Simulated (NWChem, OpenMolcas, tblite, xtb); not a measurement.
CHF2I (difluoroiodomethane): the dipole moment, rung by rung

CHF2I has 5 atoms, charge 0, and is taken as a singlet. SMILES: `FC(F)I`. Geometry: relaxed at PBE0-D4/def2-TZVP.

Quantity: the dipole moment, in D. The values are calculated.

| level | kind | program | value (D) |
| --- | --- | --- | --- |
| IPEA1-xTB | semi-empirical | tblite | 2.27 |
| GFN2-xTB | semi-empirical | xtb | 2.49 |
| GFN0-xTB | semi-empirical | xtb | 2.69 |
| GFN1-xTB | semi-empirical | xtb | 1.94 |
| HF/STO-3G | Hartree–Fock | NWChem | 1.44 |
| HF/3-21G | Hartree–Fock | NWChem | 1.87 |
| HF/def2-SVP (core potential) | Hartree–Fock | OpenMolcas | 1.64 |
| HF/def2-TZVP (core potential) | Hartree–Fock | OpenMolcas | 1.50 |
| PBE0/STO-3G | global hybrid | OpenMolcas | 1.79 |
| PBE0/def2-SVP (core potential) | global hybrid | OpenMolcas | 1.33 |

All-electron rows without a relativistic Hamiltonian named are non-relativistic, while core potentials hold scalar relativity, so basis and relativity change together. The values span 1.33 to 2.69 D. Sets without polarisation functions give poor dipoles.

Wall times with 5 atoms in the input: NWChem (2 runs), 4.8 s each. They ran on one thread. Each time covers all that its run computed. The hosts were shared with other jobs, which can slow a run.
